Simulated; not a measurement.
Stretching the Pb1–Cl3 bond in ClHPb (SMILES [Cl][PbH]) (multiplicity 1 held, fragments rigid). Energies count from the point at 2.493 Å.
Geometry at that point (charge 0, multiplicity 1):
```xyz
3

Pb    -0.218    -0.213     0.294
H     -1.378    -0.887    -0.999
Cl     1.133     1.077    -1.357
```

R- and RO- levels are restricted; in cc, def2 and unpolarised 6-31G sets they are followed outwards from rest. Unrestricted levels (U-) break spin symmetry where that is lower. Levels need not reach the same state.

Correlated levels freeze the cores. Filled d and f shells under p-block atoms count as core.

Run with an electronic-structure code (Gaussian orbitals). Values without a source in brackets are computed. In def2 rows elements past Kr take small-core potentials, without spin–orbit coupling.

Problem. One of these levels gives 333.4 kJ/mol for the energy at R = 7.978 Å. Which one is it?
A) U-MP2/def2-SVP
B) R-CCSD(T)/def2-SVP
C) R-CCSDT(Q)/def2-SVP

Solution. A, U-MP2/def2-SVP. The others give -255.2 (R-CCSD(T)/def2-SVP), 269.3 (R-CCSDT(Q)/def2-SVP). Coupled cluster on a closed-shell reference fails this far out: the R-CCSD(T) curve has turned over and fallen below the bound molecule, which is a failure of the method, and neither restricted value is the bond's true energy.

Doubts at one or more of the structures used: a spin-contaminated determinant (U-MP2/def2-SVP); other coupled-cluster roots lie near (R-CCSD(T)/def2-SVP, R-CCSDT(Q)/def2-SVP); T1 above 0.05 (R-CCSD(T)/def2-SVP, R-CCSDT(Q)/def2-SVP); a restricted determinant that unrestricted orbitals would lower (R-CCSD(T)/def2-SVP, R-CCSDT(Q)/def2-SVP).

The program is an electronic-structure code.
